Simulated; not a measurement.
Ds I, configuration [Hg] 5f14 6p5.5 6d9.5 7s1 (fractional occupations, a model configuration). Method: scalar-relativistic Kohn-Sham, B86b exchange with PBE correlation, spin-unpolarised, spherical densities, finite nucleus; Fermi nuclear charge, rms radius 6.05 fm (estimated from 0.836 A^(1/3) + 0.57 fm); computed with a radial shooting solver on a logarithmic mesh with Libxc functionals.

Unscreened Slater integrals over Kohn-Sham orbitals (eV).

F0(6d,6d): 12.926
F2(6d,6d): 6.6864
F4(6d,6d): 4.4115
F0(6d,7s): 10.529
G2(6d,7s): 3.8140
F0(6d,6p): 15.300
F2(6d,6p): 7.2015
G1(6d,6p): 7.8965
G3(6d,6p): 4.9483
F0(6d,5f): 16.543
F2(6d,5f): 4.6522
F4(6d,5f): 2.2699
G1(6d,5f): 1.5811
G3(6d,5f): 1.4015
G5(6d,5f): 1.1250
F0(7s,7s): 9.3301
F0(7s,6p): 11.510
G1(7s,6p): 1.2127
F0(7s,5f): 12.024
G3(7s,5f): 0.46078
F0(6p,6p): 19.964
F2(6p,6p): 10.930
F0(6p,5f): 23.415
F2(6p,5f): 9.4928
G2(6p,5f): 4.6710
G4(6p,5f): 3.7024
F0(5f,5f): 32.726
F2(5f,5f): 16.662
F4(5f,5f): 11.099
F6(5f,5f): 8.2438

Derived for the open shells (J is the average intra-shell exchange parameter used in DFT+U). 6p: J = F2/5 = 2.186 eV. 6d: Racah B = F2/49 - 5 F4/441 = 0.08644 eV, C = 35 F4/441 = 0.3501 eV, C/B = 4.05, F4/F2 = 0.660, J = (F2 + F4)/14 = 0.7927 eV.

Time and hardware: the calculation behind this needed 0.22 s of wall time on one thread (processor not recorded).
